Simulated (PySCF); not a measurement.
# Do core-level shifts follow atomic charges?

Compound: AlEt2(CN), C5H10AlN.
Cartesian coordinates in Å at the PBE0-D3(BJ)/def2-SVP level; atoms count from 1:
```
atom  x, y, z in Å
Al1   -0.0206   -0.0775   -0.0602
C2     1.8877   -0.1616    0.3527
C3     2.3612   -1.3828    1.1429
H4     2.1788    0.7761    0.8611
H5     2.4140   -0.1140   -0.6217
H6     3.4541   -1.3855    1.2857
H7     1.9066   -1.4246    2.1455
H8     2.0958   -2.3246    0.6379
C9    -1.0640    1.5109   -0.5141
C10   -2.5133    1.2844   -0.9461
H11   -0.5049    2.0613   -1.2950
H12   -1.0226    2.1850    0.3636
H13   -3.0334    2.2313   -1.1644
H14   -2.5784    0.6629   -1.8531
H15   -3.0961    0.7641   -0.1698
C16   -0.9731   -1.7902   -0.0479
N17   -1.5203   -2.8159   -0.0571
```

Binding energies: PySCF, delta-SCF UKS SCAN, pcX-2 on the ionised atom, pcseg-1 elsewhere, spin-free X2C. Charges: PBE0/pcSseg-1 (pcSseg-2 on Al) ground-state density, for the ionised atom.

| atom | environment | C 1s (eV) | Mulliken (e) | IAO (e) | Hirshfeld (e) | ESP (e) |
| --- | --- | --- | --- | --- | --- | --- |
| C2 | carbon bonded to Al, C and 2 H | 290.05 | -0.625 | -0.623 | -0.214 | -0.242 |
| C3 | carbon bonded to C and 3 H | 290.75 | -0.281 | -0.395 | -0.117 | -0.015 |
| C16 | carbon bonded to Al and N | 291.09 | -0.174 | -0.211 | -0.106 | +0.064 |

Question: Give the correlation coefficient and slope of binding energy on charge for each scheme.

Answer: ESP: r = 1.00, slope 3.3 eV per e; Mulliken: r = 0.99, slope 2.2 eV per e; IAO: r = 0.99, slope 2.6 eV per e; Hirshfeld: r = 0.97, slope 8.7 eV per e. On 3 points no scheme stands out.

Question: The point-charge model writes a binding energy as kq + V + constant, with V the potential of the other atoms' charges at the site. What does it give with the Mulliken charges?

Answer: V = Σ 14.40 eV Å × q/r over all other atoms: +7.37 eV at C2, +2.88 eV at C3, +0.93 eV at C16. Fitting binding energy − V to q gives k = 16.2 eV per e and leaves an rms residual of 0.24 eV, against 0.04 eV for the fit on q alone. The model has no term for differences in relaxation between sites.

One conformer (not necessarily the lowest) at the PBE0-D3(BJ)/def2-SVP geometry, without solvent, vibrations or thermal averaging.

Timing: of two timed runs behind this (inputs of 17 atoms), the shorter took 53 s of wall time and the longer 85 s, on one thread of Intel Xeon at 2.7 GHz. Of these: PBE0/pcSseg-1 Al:pcSseg-2 NMR shielding, 53 s. The hosts were shared with other jobs, which can slow a run.
